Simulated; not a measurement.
Values are calculated unless marked as measured or tabulated.
Hs+, configuration [Rn] 5f14 6d5 7s2. Level of theory: scalar-relativistic Kohn-Sham, LB94 model potential, spin-polarised, spherical densities, finite nucleus; open shells are filled with parallel spins first (spin-orbit coupling, left out, can overturn this in heavy ions); Fermi nuclear charge, rms radius 5.97 fm (estimated from 0.836 A^(1/3) + 0.57 fm) (a radial shooting solver on a logarithmic mesh with Libxc functionals).

Unscreened Slater integrals over Kohn-Sham orbitals (eV). They are taken over the spin-up orbitals.

integral,value
"F0(6d,6d)",12.818
"F2(6d,6d)",6.7710
"F4(6d,6d)",4.5051
"F0(6d,7s)",10.752
"G2(6d,7s)",4.0034
"F0(6d,5f)",16.147
"F2(6d,5f)",4.6789
"F4(6d,5f)",2.3110
"G1(6d,5f)",1.7153
"G3(6d,5f)",1.4844
"G5(6d,5f)",1.1800
"F0(6d,6p)",14.944
"F2(6d,6p)",7.1373
"G1(6d,6p)",7.8540
"G3(6d,6p)",4.9291
"F0(7s,7s)",9.6696
"F0(7s,5f)",12.294
"G3(7s,5f)",0.55557
"F0(7s,6p)",11.708
"G1(7s,6p)",1.3684
"F0(5f,5f)",30.841
"F2(5f,5f)",15.647
"F4(5f,5f)",10.386
"F6(5f,5f)",7.6983
"F0(5f,6p)",22.308
"F2(5f,6p)",9.1338
"G2(5f,6p)",4.7159
"G4(5f,6p)",3.6906
"F0(6p,6p)",19.083
"F2(6p,6p)",10.437

Derived for the open shells (J is the average intra-shell exchange parameter used in DFT+U). 6d: Racah B = F2/49 - 5 F4/441 = 0.08711 eV, C = 35 F4/441 = 0.3575 eV, C/B = 4.10, F4/F2 = 0.665, J = (F2 + F4)/14 = 0.8054 eV.

Cost: the run behind this took 0.26 s of wall time on one thread (processor not recorded).
